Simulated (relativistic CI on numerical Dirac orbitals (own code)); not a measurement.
## Inner-shell lines of Sb³⁶⁺

Calculated at this level of theory: Dirac-Coulomb-Breit CI, orbitals from a KLI potential per configuration, a model potential for QED, unscaled Slater integrals (own radial code, finite nucleus).

Configurations in the expansion (outside the closed core 1s2 2s2): 2p6 3s2 3p3, 2p5 3s2 3p3 3d, 2p5 3s2 3p3 4s, 2p5 3s2 3p3 4d, 2p6 3s 3p4, 2p5 3s 3p4 4s. Levels of other configurations are missing.

The table holds the strongest lines. The upper levels have an inner-shell vacancy. Auger decay, open to those above the ionisation limit, is not computed, and radiative decays to configurations outside the model are missing too. Absolute energies can be off by a few tenths of a per cent, so close lines can change order. LS names give the leading component, which can be well under half, for lower levels too. Brackets number the levels in order of energy.

| E (eV) | Upper | Lower | A (s⁻¹) | gA (s⁻¹) |
| --- | --- | --- | --- | --- |
| 3890.3 | 2p5 3s2 3p3 3d 6P_5/2 [38] | 2p6 3s2 3p3 2P°_3/2 [1] | 1.58e+14 | 9.50e+14 |
| 3894.5 | 2p5 3s2 3p3 3d 2D_5/2 [139] | 2p6 3s2 3p3 2P°_3/2 [5] | 3.48e+14 | 2.09e+15 |
| 3895.5 | 2p5 3s2 3p3 3d 2F_5/2 [97] | 2p6 3s2 3p3 4S°_3/2 [2] | 1.97e+14 | 1.18e+15 |
| 3895.6 | 2p5 3s2 3p3 3d 2F_7/2 [106] | 2p6 3s2 3p3 2D°_5/2 [3] | 1.68e+14 | 1.34e+15 |
| 3895.9 | 2p5 3s2 3p3 3d 2D_3/2 [112] | 2p6 3s2 3p3 2P°_1/2 [4] | 2.55e+14 | 1.02e+15 |
| 3897.1 | 2p5 3s2 3p3 3d 2D_5/2 [107] | 2p6 3s2 3p3 2D°_5/2 [3] | 1.06e+14 | 6.37e+14 |
| 3897.7 | 2p5 3s2 3p3 3d 2D_3/2 [99] | 2p6 3s2 3p3 4S°_3/2 [2] | 1.70e+14 | 6.82e+14 |
| 3897.7 | 2p5 3s2 3p3 3d 2P_1/2 [114] | 2p6 3s2 3p3 2P°_1/2 [4] | 4.16e+14 | 8.31e+14 |
| 3900.6 | 2p5 3s2 3p3 3d 2D_5/2 [109] | 2p6 3s2 3p3 2D°_5/2 [3] | 2.56e+14 | 1.54e+15 |
| 3900.8 | 2p5 3s2 3p3 3d 2P_1/2 [103] | 2p6 3s2 3p3 4S°_3/2 [2] | 3.42e+14 | 6.85e+14 |
| 3903.3 | 2p5 3s2 3p3 3d 2D_3/2 [141] | 2p6 3s2 3p3 2P°_3/2 [5] | 3.55e+14 | 1.42e+15 |
| 3906.5 | 2p5 3s2 3p3 3d 2F_7/2 [113] | 2p6 3s2 3p3 2D°_5/2 [3] | 1.40e+14 | 1.12e+15 |
| 4118.3 | 2p5 3s2 3p3 3d 2D_5/2 [175] | 2p6 3s2 3p3 2D°_5/2 [3] | 1.26e+14 | 7.56e+14 |
| 4123.5 | 2p5 3s2 3p3 3d 2F_7/2 [177] | 2p6 3s2 3p3 2D°_5/2 [3] | 2.13e+14 | 1.70e+15 |
| 4123.7 | 2p5 3s2 3p3 3d 4P_5/2 [150] | 2p6 3s2 3p3 2P°_3/2 [1] | 2.19e+14 | 1.32e+15 |
| 4124.5 | 2p5 3s2 3p3 3d 2D_3/2 [151] | 2p6 3s2 3p3 2P°_3/2 [1] | 2.38e+14 | 9.53e+14 |
| 4137.6 | 2p5 3s2 3p3 3d 2P_3/2 [213] | 2p6 3s2 3p3 2P°_3/2 [5] | 2.23e+14 | 8.93e+14 |
| 4139.2 | 2p5 3s2 3p3 3d 2F_7/2 [191] | 2p6 3s2 3p3 2D°_5/2 [3] | 8.06e+13 | 6.44e+14 |
| 4139.5 | 2p5 3s2 3p3 3d 2D_5/2 [214] | 2p6 3s2 3p3 2P°_3/2 [5] | 2.43e+14 | 1.46e+15 |
| 4930.5 | 2p5 3s2 3p3 4d 2F_7/2 [339] | 2p6 3s2 3p3 2D°_5/2 [3] | 8.71e+13 | 6.97e+14 |

Cost: the calculation behind this took 1.5 s on one thread (processor not recorded).
